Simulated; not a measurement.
Reactions of CH₈GeOSi (`O[SiH2][CH2][GeH3]`).

Calculated with an electronic-structure code (gas phase, PBE0-D4/def2-TZVP geometries, no zero-point term in ΔE). CCSD(T)/CBS adds triple-zeta CCSD(T) − MP2 to the extrapolated MP2 energy (def2 sets, frozen cores). This one scheme is used for every species. Open shells (•) are unrestricted, without spin–orbit coupling. For Ge outer-core shells are correlated without core-valence functions, which leaves a few kJ/mol of doubt a bond. Scalar relativity is left out up to krypton. Each species was taken in one conformer, which may not be the lowest.

```json
{"reaction": "`O[SiH2][CH2][GeH3]` → `C[SiH2][GeH2][OH]`", "HF/CBS(def2) (kcal/mol)": "13.7", "CCSD(T)/CBS(def2) (kcal/mol)": "12.8"}
{"reaction": "`O[SiH2][CH2][GeH3]` → `[GeH2]` + `C[SiH2]O`", "HF/CBS(def2) (kcal/mol)": "30.1", "CCSD(T)/CBS(def2) (kcal/mol)": "38.9"}
{"reaction": "`O[SiH2][CH2][GeH3]` + `CCC=O` → `O=CC[SiH2]O` + `C[CH2][GeH3]`", "HF/CBS(def2) (kcal/mol)": "2.5", "CCSD(T)/CBS(def2) (kcal/mol)": "0.8"}
{"reaction": "`O[SiH2][CH2][GeH3]` + H₂S → `O[SiH2]CS` + GeH₄", "HF/CBS(def2) (kcal/mol)": "10.0", "CCSD(T)/CBS(def2) (kcal/mol)": "10.9"}
{"reaction": "`O[SiH2][CH2][GeH3]` → `[CH2][SiH2]O`• + `[GeH3]`•", "HF/CBS(def2) (kcal/mol)": "52.7", "CCSD(T)/CBS(def2) (kcal/mol)": "83.8"}
{"reaction": "`O[SiH2][CH2][GeH3]` → `[OH]`• + `[SiH2][CH2][GeH3]`•", "HF/CBS(def2) (kcal/mol)": "96.1", "CCSD(T)/CBS(def2) (kcal/mol)": "130.3"}
{"reaction": "`O[SiH2][CH2][GeH3]` + `BNC` → `B[N](C)[GeH3]` + `C[SiH2]O`", "HF/CBS(def2) (kcal/mol)": "-2.5", "CCSD(T)/CBS(def2) (kcal/mol)": "-1.5"}
{"reaction": "`O[SiH2][CH2][GeH3]` + CH₃OH → `OC[CH2][GeH3]` + `O[SiH3]`", "HF/CBS(def2) (kcal/mol)": "9.5", "CCSD(T)/CBS(def2) (kcal/mol)": "10.6"}
{"reaction": "`O[SiH2][CH2][GeH3]` + `C[Si](O)(O)O` → `O[SiH2]C[Si](O)(O)O` + `[CH3][GeH3]`", "HF/CBS(def2) (kcal/mol)": "-2.3", "CCSD(T)/CBS(def2) (kcal/mol)": "-3.9"}
{"reaction": "`O[SiH2][CH2][GeH3]` + `C#CF` → `FC#C[CH2][GeH3]` + `O[SiH3]`", "HF/CBS(def2) (kcal/mol)": "6.2", "CCSD(T)/CBS(def2) (kcal/mol)": "9.1"}
```

Largest T1 diagnostic: 0.014, for `O=CC[SiH2]O`.

Wall-clock times of runs on species here (2 to 15 atoms): PBE0-D4/def2-TZVP relaxation (24 runs), 0.6 s to 4 min each on 2 to 4 threads, plus one NVIDIA H100 GPU for 2 of the runs; PBE0-D4/def2-TZVP vibrational analysis (20 runs), 2.7 s to 5.6 min each on 2 to 4 threads, plus one NVIDIA H100 GPU for one of the runs. They ran on various AMD EPYC, Arm Neoverse and Intel Xeon processors (where recorded). Some hosts and some GPUs were shared, so the times are rough. The program was a development build.
